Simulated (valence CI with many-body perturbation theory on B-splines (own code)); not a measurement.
Results of a calculation; reference values are marked as such.
**A CI+MBPT run for Ac VII**

The program does CI of the valence electrons with many-body perturbation theory for a frozen closed Dirac-Fock core.

Command, and the settings that its task file holds:

```sh
python run_cv.py task.json out
```

```
atom Ac  Z=89  mass_number=227  rms_radius_fm=5.6697
core [Xe] 4f14 5d10
valence 6s5
avg = 1
basis = S
breit = 1
cap = 10000
capref = 1200
cscale = 1
de = 0.0
dress = 0
eps = 2e-08
extrap = 1
h = 0.27
hh = 1
l2 = 3
lcore = 6
maxit = 60
n2 = 5
natural = 1
nlev = 21
nno = [3, 3, 3, 2, 1]
nroot = 26
nsp = [3, 3, 2, 1, 0]
pt2 = 1
qed = 1
rpa = 1
s1 = 1
s2 = 1
s3 = 1
screen = 1
tol = 2e-05
whole = 1
```

(1) What became of the run, and why?

Results:

(1) It gave no result: a shell was given more electrons than it holds. The program said: "a valence shell holds more than 4l+2 electrons".
